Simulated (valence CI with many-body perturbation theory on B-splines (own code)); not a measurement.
## E1 transitions of Cm XIV

Method: valence CI with perturbative core correlation (CI+MBPT): five valence electrons over a frozen Dirac-Fock core [Xe] 4f14 5d10, radial functions for each j: 7 s, 7 p, 7 d, 7 f, 4 g, 2 h, with the one-electron correlation potential Σ1, the two-electron term Σ2, the three-electron term Σ3, Breit, model QED; selected CI, second order for the rest, scaled by the run's own slope (own B-spline code, finite nucleus).

No measured spectrum was set against this ion. As an estimate, terms of the open shell hold to a few per cent of their energy, and close levels can change places; configurations with another count of f electrons can be misplaced by thousands of cm⁻¹. Among the levels kept, up to 1600 cm⁻¹ of a level comes from second order outside the variational space, and about a tenth of that is noise between levels of different J, which matters for small intervals.

Lines 201 to 250 of 484 in falling wavelength, among levels below 385840 cm⁻¹, chosen from the strongest by gf and those to the six lowest levels. Wavelengths and rates use the calculated energies, so an error of 2000 cm⁻¹ moves a line at 49.97 nm by 1 % and its rate by three times that or more. Electric multipoles are in the length gauge, E1 and E2 with the static RPA response of the core. Weak lines are less certain than strong ones. Lines between different terms over intervals too small for the method are left out, as are lines whose strength nearly cancels. Where a level lies close to another of its J and parity, the split of strength between their lines is uncertain. The highest levels of a list are the least certain.

Levels are named by their leading jj configuration (3d3/2^4 stands for four electrons in 3d with j = 3/2), which in mixed levels can hold well under half, so a name can repeat and another be missing. Letters in brackets count levels of one name in rising energy.

```
λ vac (nm)                                Upper                                Lower   A (s⁻¹)  S (a.u.)
     49.97           (5f5/2^2 6s 6p1/2^2) J=3/2           (5f5/2^2 6s^2 6p1/2) J=5/2  2.15e+09  5.29e-01
     49.90   (5f5/2^2 5f7/2 6s 6p1/2) J=9/2 [b]       (5f5/2 6s^2 6p1/2 6p3/2) J=9/2  6.54e+08  4.01e-01
     49.87   (5f5/2 5f7/2 6s 6p1/2^2) J=3/2 [a]       (5f5/2 5f7/2 6s^2 6p1/2) J=1/2  5.44e+08  1.33e-01
     49.84   (5f5/2 5f7/2 6s 6p1/2^2) J=3/2 [b]   (5f5/2 5f7/2 6s^2 6p1/2) J=3/2 [b]  6.52e+08  1.59e-01
     49.83   (5f5/2^2 5f7/2 6s 6p1/2) J=9/2 [b]   (5f5/2 6s^2 6p1/2 6p3/2) J=7/2 [b]  3.72e+08  2.27e-01
     49.82       (5f7/2 6s 6p1/2^2 6p3/2) J=9/2   (5f7/2 6s^2 6p1/2 6p3/2) J=7/2 [b]  4.43e+08  2.70e-01
     49.79  (5f5/2^2 5f7/2 6s 6p1/2) J=11/2 [b]   (5f7/2 6s^2 6p1/2 6p3/2) J=9/2 [a]  1.06e+08  7.75e-02
     49.67       (5f5/2 6s 6p1/2^2 6p3/2) J=1/2   (5f5/2 6s^2 6p1/2 6p3/2) J=3/2 [a]  6.84e+08  8.28e-02
     49.66   (5f5/2^2 5f7/2 6s 6p1/2) J=9/2 [e]   (5f7/2 6s^2 6p1/2 6p3/2) J=9/2 [b]  2.27e+08  1.37e-01
     49.64         (5f5/2^3 6s 6p1/2) J=3/2 [b]   (5f5/2 6s^2 6p1/2 6p3/2) J=3/2 [b]  4.27e+08  1.03e-01
     49.64   (5f5/2^2 5f7/2 6s 6p1/2) J=7/2 [c]   (5f7/2 6s^2 6p1/2 6p3/2) J=5/2 [a]  2.79e+08  1.35e-01
     49.63         (5f5/2^3 6s 6p1/2) J=5/2 [b]   (5f5/2 6s^2 6p1/2 6p3/2) J=3/2 [b]  2.28e+08  8.26e-02
     49.61       (5f5/2 6s 6p1/2^2 6p3/2) J=3/2   (5f5/2 6s^2 6p1/2 6p3/2) J=3/2 [a]  4.61e+08  1.11e-01
     49.55   (5f5/2^2 5f7/2 6s 6p1/2) J=5/2 [b]   (5f7/2 6s^2 6p1/2 6p3/2) J=5/2 [a]  1.13e+08  4.05e-02
     49.52       (5f5/2 6s 6p1/2^2 6p3/2) J=5/2   (5f5/2 6s^2 6p1/2 6p3/2) J=7/2 [a]  4.49e+08  1.62e-01
     49.51          (5f7/2^2 6s 6p1/2^2) J=13/2      (5f5/2 5f7/2 6s^2 6p1/2) J=13/2  1.21e+09  1.01e+00
     49.50          (5f7/2^2 6s 6p1/2^2) J=13/2          (5f7/2^2 6s^2 6p1/2) J=11/2  1.49e+09  1.25e+00
     49.50             (5f5/2^3 6s 6p1/2) J=7/2   (5f5/2 6s^2 6p1/2 6p3/2) J=7/2 [a]  3.48e+08  1.67e-01
     49.45       (5f7/2 6s 6p1/2^2 6p3/2) J=7/2   (5f7/2 6s^2 6p1/2 6p3/2) J=7/2 [a]  3.36e+08  1.61e-01
     49.44   (5f5/2 5f7/2 6s 6p1/2^2) J=7/2 [a]   (5f5/2 5f7/2 6s^2 6p1/2) J=5/2 [a]  1.01e+09  4.83e-01
     49.38   (5f5/2^2 5f7/2 6s 6p1/2) J=3/2 [d]                 (5f5/2^3 6s^2) J=3/2  1.88e+08  4.46e-02
     49.36       (5f5/2 6s 6p1/2^2 6p3/2) J=7/2   (5f5/2 6s^2 6p1/2 6p3/2) J=7/2 [a]  5.54e+08  2.63e-01
     49.34   (5f5/2 5f7/2 6s 6p1/2^2) J=5/2 [a]   (5f5/2 5f7/2 6s^2 6p1/2) J=7/2 [b]  5.95e+08  2.12e-01
     49.31   (5f5/2^2 5f7/2 6s 6p1/2) J=9/2 [c]      (5f5/2^2 5f7/2 6s^2) J=11/2 [a]  6.57e+07  3.89e-02
     49.27           (5f5/2^2 6s 6p1/2^2) J=5/2           (5f5/2^2 6s^2 6p1/2) J=3/2  9.17e+08  3.25e-01
     49.26   (5f5/2 5f7/2 6s 6p1/2^2) J=3/2 [a]   (5f5/2 5f7/2 6s^2 6p1/2) J=3/2 [a]  5.07e+08  1.20e-01
     49.10   (5f5/2 5f7/2 6s 6p1/2^2) J=9/2 [b]   (5f5/2 5f7/2 6s^2 6p1/2) J=7/2 [b]  1.13e+08  6.63e-02
     49.09           (5f5/2^2 6s 6p1/2^2) J=5/2           (5f5/2^2 6s^2 6p1/2) J=7/2  9.87e+06  3.46e-03
     49.09  (5f5/2 5f7/2 6s 6p1/2^2) J=11/2 [a]   (5f5/2 5f7/2 6s^2 6p1/2) J=9/2 [a]  8.12e+08  5.69e-01
     49.09       (5f5/2 5f7/2^2 6s 6p1/2) J=7/2   (5f7/2 6s^2 6p1/2 6p3/2) J=7/2 [a]  1.04e+08  4.87e-02
     49.08  (5f5/2^2 5f7/2 6s 6p1/2) J=13/2 [c]      (5f5/2^2 5f7/2 6s^2) J=11/2 [a]  9.09e+07  7.42e-02
     49.07   (5f5/2^2 5f7/2 6s 6p1/2) J=9/2 [e]   (5f7/2 6s^2 6p1/2 6p3/2) J=7/2 [b]  1.20e+08  7.03e-02
     49.01   (5f5/2 5f7/2 6s 6p1/2^2) J=5/2 [b]   (5f5/2 5f7/2 6s^2 6p1/2) J=5/2 [b]  8.77e+08  3.06e-01
     49.00       (5f7/2 6s 6p1/2^2 6p3/2) J=7/2   (5f7/2 6s^2 6p1/2 6p3/2) J=5/2 [a]  3.69e+08  1.72e-01
     49.00         (5f5/2^3 6s 6p1/2) J=5/2 [b]   (5f5/2 6s^2 6p1/2 6p3/2) J=5/2 [b]  9.09e+07  3.17e-02
     48.98       (5f5/2 6s 6p1/2^2 6p3/2) J=5/2   (5f5/2 6s^2 6p1/2 6p3/2) J=5/2 [a]  7.06e+08  2.45e-01
     48.96             (5f5/2^3 6s 6p1/2) J=7/2   (5f5/2 6s^2 6p1/2 6p3/2) J=5/2 [a]  3.31e+08  1.53e-01
     48.91  (5f5/2 5f7/2 6s 6p1/2^2) J=11/2 [a]  (5f5/2 5f7/2 6s^2 6p1/2) J=11/2 [a]  1.19e+09  8.25e-01
     48.91   (5f5/2 5f7/2 6s 6p1/2^2) J=7/2 [b]   (5f5/2 5f7/2 6s^2 6p1/2) J=7/2 [b]  7.76e+08  3.58e-01
     48.86           (5f7/2^2 6s 6p1/2^2) J=9/2           (5f7/2^2 6s^2 6p1/2) J=9/2  1.18e+09  6.80e-01
     48.83   (5f5/2 5f7/2 6s 6p1/2^2) J=7/2 [a]   (5f5/2 5f7/2 6s^2 6p1/2) J=7/2 [a]  9.41e+08  4.32e-01
     48.81       (5f5/2 6s 6p1/2^2 6p3/2) J=7/2   (5f5/2 6s^2 6p1/2 6p3/2) J=5/2 [a]  3.54e+08  1.62e-01
     48.80           (5f7/2^2 6s 6p1/2^2) J=5/2           (5f7/2^2 6s^2 6p1/2) J=5/2  1.12e+09  3.87e-01
     48.80           (5f5/2^2 6s 6p1/2^2) J=5/2           (5f5/2^2 6s^2 6p1/2) J=5/2  1.09e+09  3.75e-01
     48.80           (5f5/2^2 6s 6p1/2^2) J=7/2           (5f5/2^2 6s^2 6p1/2) J=9/2  1.86e+09  8.56e-01
     48.78         (5f5/2^3 6s 6p1/2) J=5/2 [b]   (5f5/2 6s^2 6p1/2 6p3/2) J=7/2 [b]  6.01e+07  2.07e-02
     48.74  (5f5/2^2 5f7/2 6s 6p1/2) J=11/2 [c]      (5f5/2^2 5f7/2 6s^2) J=11/2 [a]  1.57e+08  1.08e-01
     48.64       (5f5/2 5f7/2^2 6s 6p1/2) J=7/2   (5f7/2 6s^2 6p1/2 6p3/2) J=5/2 [a]  2.45e+08  1.11e-01
     48.61      (5f7/2 6s 6p1/2^2 6p3/2) J=11/2       (5f5/2 6s^2 6p1/2 6p3/2) J=9/2  5.67e+07  3.86e-02
     48.58           (5f7/2^2 6s 6p1/2^2) J=5/2           (5f7/2^2 6s^2 6p1/2) J=3/2  1.50e+09  5.08e-01
```

The run behind this took 20 min on one thread of Intel Xeon at 2.3 GHz. The host was shared with other jobs.
